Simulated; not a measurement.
Consider the formal exchange of groups at a B–C bond: `BC(N)=O` + `COC(N)[SiH3]` → `BC([SiH3])OC` + `NC(N)=O`.

Program: an electronic-structure code. Geometries: PBE0-D4/def2-TZVP. ΔE: electronic, gas phase. CBS: MP2 limit from def2 TZ/QZ plus the TZ coupled-cluster correction, frozen cores. Each species was taken in one conformer, which may not be the lowest. Close contacts that the SMILES don't draw, and that count in the energies: O···B 1.68 Å in `BC(N)=O`.

`BC(N)=O`:

Cartesian coordinates in Å:
```
B 1.226 0.564 -0.010
C -0.123 -0.138 -0.056
N -1.387 -0.400 0.178
O 0.653 -0.812 -0.785
H 1.419 1.476 -0.759
H 1.967 0.317 0.895
H -1.925 0.200 0.777
H -1.830 -1.206 -0.239
```

`COC(N)[SiH3]`:

Z-matrix (Å, degrees):
```
C
O 1 1.409
H 1 1.099 2 110.8
H 1 1.090 2 107.1 3 118.8
H 1 1.094 2 111.3 3 -121.3
C 2 1.408 1 113.6 3 62.7
Si 6 1.903 2 105.8 1 -171.0
N 6 1.447 2 111.7 1 64.5
H 6 1.103 2 109.4 1 -53.3
H 7 1.488 6 108.0 2 -69.2
H 7 1.489 6 108.1 2 173.6
H 7 1.486 6 112.9 2 52.6
H 8 1.011 6 113.4 2 86.9
H 8 1.009 6 112.9 2 -147.6
```

`BC([SiH3])OC`:

Cartesian coordinates in Å:
```
B 0.276 1.789 0.677
C 0.142 0.592 -0.238
Si 0.815 -0.554 1.224
O -1.134 0.207 -0.658
C -1.140 -0.878 -1.547
H -0.665 2.262 1.239
H 1.388 2.170 0.914
H 0.905 0.477 -1.020
H 0.049 -1.822 1.146
H 0.560 0.058 2.557
H 2.270 -0.800 1.072
H -0.724 -1.785 -1.088
H -2.177 -1.066 -1.823
H -0.565 -0.651 -2.455
```

`NC(N)=O`:

Cartesian coordinates in Å:
```
N -0.880 0.707 -0.346
C 0.261 -0.059 -0.428
N 0.628 -0.649 0.760
O 0.887 -0.201 -1.455
H -1.251 0.969 -1.243
H -1.568 0.466 0.348
H 1.556 -1.038 0.744
H 0.369 -0.195 1.620
```

```csv
species,CCSD/def2-TZVPP energy (Eh)
`BC(N)=O`,-194.98204
`COC(N)[SiH3]`,-500.26602
`BC([SiH3])OC`,-470.36020
`NC(N)=O`,-224.91127
```

Problem. Work out ΔE.

Solution. ΔE = (-470.36020) + (-224.91127) − (-194.98204) − (-500.26602) = -0.02341 Eh = -61.5 kJ/mol. CCSD(T)/CBS gives -61.5 kJ/mol.

Largest T1 diagnostic among the species: 0.016.

From PBE to PBE0 (25 % exact exchange), in def2-TZVPP and without D4, ΔE moves by −5.0 kJ/mol. In def2-TZVPP, CCSD(T) changes the Hartree–Fock value by +19.3 kJ/mol (the triples alone add +2.4 kJ/mol) and MP2 changes it by +19.1 kJ/mol.

Wall times of runs on species here (8 to 14 atoms): PBE0-D4/def2-TZVPP single point (4 runs), 0.85 to 3.9 s each; PBE0-D4/def2-TZVP relaxation (4 runs), 8 to 51 s each; PBE0-D4/def2-TZVP vibrational analysis (2 runs), 34 to 42 s each; CCSD(T)/def2-TZVPP single point (4 runs), 13 s to 5.7 min each. They ran on 2 to 4 threads of AMD EPYC 9R45 or Arm Neoverse V1. The hosts were shared with other jobs. The program was a development build.
